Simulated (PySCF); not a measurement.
Several molecules and their computed UV-vis stick spectra, shuffled. Level of theory: TDDFT CAM-B3LYP/def2-SVPD, vertical, gas phase, core orbitals frozen in the response in PySCF. Geometries: PBE0-D3(BJ)/def2-SVP; one conformer of each isolated species. Triplets are in the Tamm–Dancoff approximation. Atoms past krypton carry core potentials; spin–orbit coupling is left out.

A. `C1[SiH2]N[SiH2][C@@H]1C`
B. `C#CC[Se]C(=C)C=C`
C. `CC(=O)Oc1ccco1`
D. `CN[SiH]1C[SiH2]C1`
E. `[SiH3][In]([SiH3])[SiH3]`

Lowest singlet levels (six at most, fewer where fewer were computed) with oscillator strengths:

1. 4.70 eV (f 0.021); 4.79 eV (f 0.066); 5.54 eV (f 0.014); 5.88 eV (f 0.344); 6.14 eV (f 0.002); 6.22 eV (f 0.010)
2. 6.01 eV (f 0.001); 6.21 eV (f 0.002); 6.58 eV (f 0.003); 6.92 eV (f 0.013); 6.99 eV (f 0.010); 7.39 eV (f 0.010); T1 5.77 eV
3. 3.39 eV (f 0.000); 3.41 eV (f 0.000); 5.91 eV (f 0.298); 5.93 eV (f 0.309); 5.99 eV (f 0.001); 6.32 eV (f 0.038 summed over 2 states); T1 2.92 eV
4. 6.26 eV (f 0.006); 6.86 eV (f 0.016); 7.31 eV (f 0.002); 7.51 eV (f 0.005); 7.60 eV (f 0.021); 7.69 eV (f 0.007); T1 5.94 eV
5. 5.58 eV (f 0.305); 5.82 eV (f 0.001); 6.26 eV (f 0.000); 6.52 eV (f 0.035); 6.82 eV (f 0.023); 7.11 eV (f 0.004); T1 3.91 eV

Question: Which spectrum belongs to which structure?

Answer: 1 = B, 2 = D, 3 = E, 4 = A, 5 = C.
- A: S1 at 6.26 eV, HOMO→LUMO (94%); Löwdin shares by element: HOMO nitrogen 49%, silicon 22%, hydrogen 7% or more (atoms not listed hold the other 22%); LUMO silicon 40%, hydrogen 15% or more, nitrogen 9% (atoms not listed hold the other 36%); HOMO -8.57 and LUMO 1.05 eV.
- B: S1 at 4.70 eV, HOMO→LUMO+1 (60%), HOMO→LUMO (24%); Löwdin shares by element: HOMO selenium 49%, carbon 38% or more; LUMO carbon 77% or more (atoms not listed hold the other 23%); HOMO -7.49 and LUMO -0.02 eV.
- C: S1 at 5.58 eV, HOMO→LUMO (96%); Löwdin shares by element: HOMO carbon 76% or more (atoms not listed hold the other 24%); LUMO carbon 36% or more, oxygen 30% or more (atoms not listed hold the other 34%); HOMO -7.73 and LUMO 0.62 eV.
- D: S1 at 6.01 eV, HOMO→LUMO+1 (42%), HOMO→LUMO (31%), HOMO→LUMO+2 (14%); Löwdin shares by element: HOMO nitrogen 46%, silicon 11% or more, carbon 9% or more, hydrogen 8% or more (atoms not listed hold the other 26%); LUMO silicon 27%, carbon 20% or more (atoms not listed hold the other 54%); HOMO -8.02 and LUMO 1.11 eV.
- E: S1 at 3.39 eV, HOMO→LUMO (99%); Löwdin shares by element: HOMO (one of a set within 0.03 eV) silicon 48% or more, indium 28%, hydrogen 4% or more (atoms not listed hold the other 19%); LUMO indium 58%, silicon 34%; HOMO -8.19 and LUMO -1.60 eV.

Run times: 5 timed runs behind this (TDDFT CAM-B3LYP/def2-SVPD; inputs of 13 to 17 atoms) took 76 s to 2.2 min of wall time each (median 1.8 min), on one thread of AMD EPYC 7B13 or Arm Neoverse N1 (where recorded). Some hosts were shared with other jobs, which can slow a run.
